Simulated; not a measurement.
No II, 101 electrons, occupied as [Rn] 5f14 6d1 (not the ground configuration).

Calculated with a radial shooting solver on a logarithmic mesh with Libxc functionals: scalar-relativistic Kohn-Sham, LDA (Slater exchange, Perdew-Wang correlation), spin-polarised, spherical densities, point nucleus; open shells are filled with parallel spins first (spin-orbit coupling, left out, can overturn this in heavy ions).

Energy parts (hartree):
part                       energy
total                 -36574.4738
kinetic                45505.0241
electron-nucleus      -94913.1147
Hartree                13388.3815
exchange-correlation    -554.7647

Orbitals (lengths in bohr, moments of r in powers of bohr):
orbital,occ.,eigenvalue (hartree),<1/r>,<r^2>,<r^4>
1s up,1,-5526.070,151.3,0.0001916,1.095e-07
1s down,1,-5526.070,151.3,0.0001916,1.095e-07
2s up,1,-1076.788,35.65,0.002826,0.00001420
2s down,1,-1076.787,35.65,0.002826,0.00001420
2p up,3,-854.6022,27.62,0.002708,0.00001474
2p down,3,-854.6019,27.62,0.002708,0.00001474
3s up,1,-280.4930,12.95,0.01819,0.0005009
3s down,1,-280.4931,12.95,0.01819,0.0005009
3p up,3,-220.3294,10.74,0.02053,0.0006596
3p down,3,-220.3294,10.74,0.02053,0.0006596
3d up,5,-176.8876,9.831,0.01728,0.0005181
3d down,5,-176.8876,9.831,0.01728,0.0005181
4s up,1,-75.59489,5.673,0.08224,0.009641
4s down,1,-75.59478,5.673,0.08224,0.009641
4p up,3,-56.06774,4.811,0.09955,0.01435
4p down,3,-56.06763,4.811,0.09955,0.01435
4d up,5,-39.52388,4.335,0.1075,0.01755
4d down,5,-39.52374,4.335,0.1075,0.01755
4f up,7,-22.99533,3.996,0.1006,0.01740
4f down,7,-22.99526,3.996,0.1006,0.01740
5s up,1,-17.65650,2.642,0.3312,0.1529
5s down,1,-17.65643,2.642,0.3312,0.1530
5p up,3,-11.34142,2.221,0.4330,0.2664
5p down,3,-11.34148,2.221,0.4330,0.2664
5d up,5,-5.61590,1.867,0.5825,0.5103
5d down,5,-5.61594,1.867,0.5824,0.5100
5f up,7,-0.45133,1.277,1.410,4.900
5f down,7,-0.44846,1.282,1.388,4.660
6s up,1,-2.59687,1.107,1.623,3.831
6s down,1,-2.59312,1.109,1.618,3.806
6p up,3,-1.18730,0.8248,2.785,12.06
6p down,3,-1.17790,0.8280,2.762,11.83
6d up,1,-0.22383,0.4157,11.51,255.8
6d down,0,-0.20315,0.4155,11.85,281.8

The highest occupied level is 6d up at -6.091 eV. Summed over all electrons, <r^2> = 63.66 bohr^2, which gives a Langevin (diamagnetic) susceptibility term of -50.4 x 10^-6 cm^3/mol. Spin moment in Bohr magnetons: 1. The density falls to 0.001 e/bohr^3 at r = 4.07 bohr.

The calculation behind this needed 0.44 s (wall time) on one thread (processor not recorded).
